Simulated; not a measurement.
Reactions of H$_{5}$SbSi (`[SiH3][SbH2]`).

Isolated molecules relaxed with PBE0-D4/def2-TZVP; ΔE leaves out vibrations. CBS: MP2 limit from def2 TZ/QZ plus the TZ coupled-cluster correction, frozen cores. DFT in def2-TZVPP. B3LYP here is the variant with VWN-RPA as its local correlation; programs differ in this. Elements past krypton have def2 core potentials. For Ge, Sb, Se outer-core shells are correlated without core-valence functions, which leaves a few kJ/mol of doubt a bond. Scalar relativity is left out up to krypton. Each species was taken in one conformer, which may not be the lowest. Close contacts that the SMILES don't draw, and that count in the energies: Cl···Al 2.46 Å in `C[SiH2][AlH][CH2]Cl`.

```csv
reaction,r2SCAN-D4 (eV),B3LYP-D4 (eV),CCSD(T)/CBS(def2) (eV)
`[SiH3][SbH2]` + `C[SiH](O)[GeH2][OH]` → `C[SiH](O)[SbH2]` + `[OH][GeH2][SiH3]`,-0.02,-0.01,-0.03
`[SiH3][SbH2]` + `O[SiH2][SeH]` → `O[SiH2][Se][SiH3]` + `[SbH3]`,-0.32,-0.31,-0.32
`[SiH3][SbH2]` + `[SiH3][GeH2][CH2]S` → `SC[SiH2][SbH2]` + `[SiH3][GeH3]`,-0.17,-0.15,-0.13
`[SiH3][SbH2]` + `C[SiH2][AlH][CH2]Cl` → `Cl[SiH2][SbH2]` + `[CH3][AlH][SiH2]C`,-1.47,-1.47,-1.49
`[SiH3][SbH2]` + `CB(O)F` → `CB(F)O[SiH3]` + `[SbH3]`,-0.48,-0.53,-0.49
`[SiH3][SbH2]` + `NBCF` → `N[BH][SbH2]` + `FC[SiH3]`,0.65,0.64,0.59
```

Largest T1 diagnostic: 0.014, for `N[BH][SbH2]`.

Wall-clock times of runs on species here (4 to 13 atoms): PBE0-D4/def2-TZVPP single point (18 runs), 0.35 to 9 s each on 2 to 4 threads, plus one NVIDIA H100 GPU for one of the runs; PBE0-D4/def2-TZVP vibrational analysis (14 runs), 3.5 s to 4.1 min each on 2 to 4 threads. They ran on various AMD EPYC, Arm Neoverse and Intel Xeon processors (where recorded). Some hosts and some GPUs were shared with other jobs. The program was a development build.
